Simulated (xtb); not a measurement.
xtb input (GFN2-xTB):

```bash
xtb mol.xyz --gfn 2 --sp --chrg -1 --uhf 1
```
mol.xyz:
```
3

Cu    -0.34363524    -0.13852505    -0.26355625
O      1.11958749     0.34008522     0.84044434
H      1.00872216     1.29654475     0.91957655
```

End of the output:

```
         :::::::::::::::::::::::::::::::::::::::::::::::::::::
         ::                     SUMMARY                     ::
         :::::::::::::::::::::::::::::::::::::::::::::::::::::
         :: total energy              -8.555367511354 Eh    ::
         :: gradient norm              0.057532135373 Eh/a0 ::
         :: HOMO-LUMO gap              4.004826796984 eV    ::
         ::.................................................::
         :: SCC energy                -8.571923881959 Eh    ::
         :: -> isotropic ES            0.078263715346 Eh    ::
         :: -> anisotropic ES         -0.007259737296 Eh    ::
         :: -> anisotropic XC         -0.108136393107 Eh    ::
         :: -> dispersion             -0.000659123560 Eh    ::
         :: repulsion energy           0.016556370605 Eh    ::
         :: add. restraining           0.000000000000 Eh    ::
         :: total charge              -1.000000000000 e     ::
         :::::::::::::::::::::::::::::::::::::::::::::::::::::

           -------------------------------------------------
          |                Property Printout                |
           -------------------------------------------------

    * Orbital Energies and Occupations

         #    Occupation            Energy/Eh            Energy/eV
      -------------------------------------------------------------
         1        2.0000           -0.4776507             -12.9975
         2        2.0000           -0.3300081              -8.9800
         3        2.0000           -0.2525338              -6.8718
         4        2.0000           -0.2237683              -6.0890
         5        2.0000           -0.2104331              -5.7262
         6        2.0000           -0.1744578              -4.7472
         7        2.0000           -0.1563762              -4.2552
         8        2.0000           -0.1492909              -4.0624
         9        2.0000           -0.1308450              -3.5605
        10        1.0000           -0.1079699              -2.9380 (HOMO)
        11                          0.0392048               1.0668 (LUMO)
        12                          0.0939458               2.5564
        13                          0.2806433               7.6367
        14                          0.4720684              12.8456
      -------------------------------------------------------------
                  HL-Gap            0.1471747 Eh            4.0048 eV
             Fermi-level           -0.0768950 Eh           -2.0924 eV

     #   Z          covCN         q      C6AA      α(0)
     1  29 Cu       0.712    -0.623   169.879    30.278
     2   8 O        1.516    -0.568    24.534     6.680
     3   1 H        0.805     0.192     1.162     1.693

 Mol. C6AA /au·bohr⁶  :        349.419956
 Mol. C8AA /au·bohr⁸  :      20175.043375
 Mol. α(0) /au        :         38.651584

Wiberg/Mayer (AO) data.
largest (>0.10) Wiberg bond orders for each atom

 ---------------------------------------------------------------------------
     #   Z sym  total        # sym  WBO       # sym  WBO       # sym  WBO
 ---------------------------------------------------------------------------
     1  29 Cu   1.047 --     2 O    1.006
     2   8 O    1.929 --     1 Cu   1.006     3 H    0.923
     3   1 H    0.963 --     2 O    0.923
 ---------------------------------------------------------------------------

Topologies differ in total number of bonds
Writing topology from bond orders to xtbtopo.mol

molecular dipole:
                 x           y           z       tot (Debye)
 q only:       -0.433       0.267      -0.259
   full:        1.449       1.041       1.187       5.447
molecular quadrupole (traceless):
                xx          xy          yy          xz          yz          zz
 q only:       -2.042       0.024       2.433      -2.215       0.231      -0.391
  q+dip:       -4.311      -0.898       4.877      -5.535      -0.383      -0.566
   full:       -6.089      -2.222       7.697      -7.087      -0.870      -1.607

           -------------------------------------------------
          | TOTAL ENERGY               -8.555367511354 Eh   |
Note: The following floating-point exceptions are signalling: IEEE_DENORMAL
normal termination of xtb
          | GRADIENT NORM               0.057532135373 Eh/α |
          | HOMO-LUMO GAP               4.004826796984 eV   |
           -------------------------------------------------

------------------------------------------------------------------------
------------------------------------------------------------------------
 total:
 SCF:
```
